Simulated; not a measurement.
All-electron atom: neutral seaborgium in [Rn] 5f14 6d4 7s2 (the NIST ground configuration).

Method: Dirac Kohn-Sham, LDA (Slater exchange, Perdew-Wang correlation), spin-unpolarised, spherical densities, finite nucleus; open shells fill j = l - 1/2 first; Fermi nuclear charge, rms radius 5.97 fm (estimated from 0.836 A^(1/3) + 0.57 fm); computed with a radial shooting solver on a logarithmic mesh with Libxc functionals.

Energy parts (eV):
total: -1108215.82
kinetic: 1494067.67
electron-nucleus: -2988742.04
Hartree: 403035.93
exchange-correlation: -16577.39

Orbitals (lengths in bohr, moments of r in powers of bohr):
| orbital | occ. | eigenvalue (eV) | <r^2> | <r> |
|---|---|---|---|---|
| 1s1/2 | 2 | -164998.2 | 0.0001707 | 0.01089 |
| 2s1/2 | 2 | -32648.80 | 0.002449 | 0.04473 |
| 2p1/2 | 2 | -31727.45 | 0.001614 | 0.03524 |
| 2p3/2 | 4 | -23765.27 | 0.002764 | 0.04758 |
| 3s1/2 | 2 | -8601.174 | 0.01603 | 0.1177 |
| 3p1/2 | 2 | -8158.657 | 0.01411 | 0.1093 |
| 3p3/2 | 4 | -6258.206 | 0.02009 | 0.1313 |
| 3d3/2 | 4 | -5560.778 | 0.01479 | 0.1122 |
| 3d5/2 | 6 | -5214.016 | 0.01634 | 0.1184 |
| 4s1/2 | 2 | -2369.939 | 0.07247 | 0.2530 |
| 4p1/2 | 2 | -2158.070 | 0.07078 | 0.2489 |
| 4p3/2 | 4 | -1628.670 | 0.09558 | 0.2900 |
| 4d3/2 | 4 | -1295.655 | 0.09172 | 0.2822 |
| 4d5/2 | 6 | -1205.393 | 0.09900 | 0.2935 |
| 4f5/2 | 6 | -766.5344 | 0.08681 | 0.2738 |
| 4f7/2 | 8 | -740.6253 | 0.09007 | 0.2792 |
| 5s1/2 | 2 | -573.8422 | 0.2871 | 0.5063 |
| 5p1/2 | 2 | -482.3503 | 0.3013 | 0.5175 |
| 5p3/2 | 4 | -337.1565 | 0.4068 | 0.6018 |
| 5d3/2 | 4 | -203.4350 | 0.4750 | 0.6468 |
| 5d5/2 | 6 | -182.3497 | 0.5159 | 0.6741 |
| 5f5/2 | 6 | -30.2655 | 0.8676 | 0.8545 |
| 5f7/2 | 8 | -26.5613 | 0.9211 | 0.8792 |
| 6s1/2 | 2 | -89.0163 | 1.314 | 1.085 |
| 6p1/2 | 2 | -59.3769 | 1.575 | 1.184 |
| 6p3/2 | 4 | -34.3431 | 2.374 | 1.451 |
| 6d3/2 | 4 | -4.2226 | 6.243 | 2.276 |
| 6d5/2 | 0 | -2.8974 | 7.828 | 2.532 |
| 7s1/2 | 2 | -6.7214 | 10.43 | 3.030 |
| 7p1/2 | 0 | -2.2277 | 19.29 | 4.073 |
| 7p3/2 | 0 | -0.9203 | 34.98 | 5.454 |

The highest occupied level is 6d3/2 at -4.223 eV. Summed over all electrons, <r^2> = 84.67 bohr^2, which gives a Langevin (diamagnetic) susceptibility term of -67.1 x 10^-6 cm^3/mol.

Timing: the calculation behind this took 0.31 s of wall time on one thread (processor not recorded).
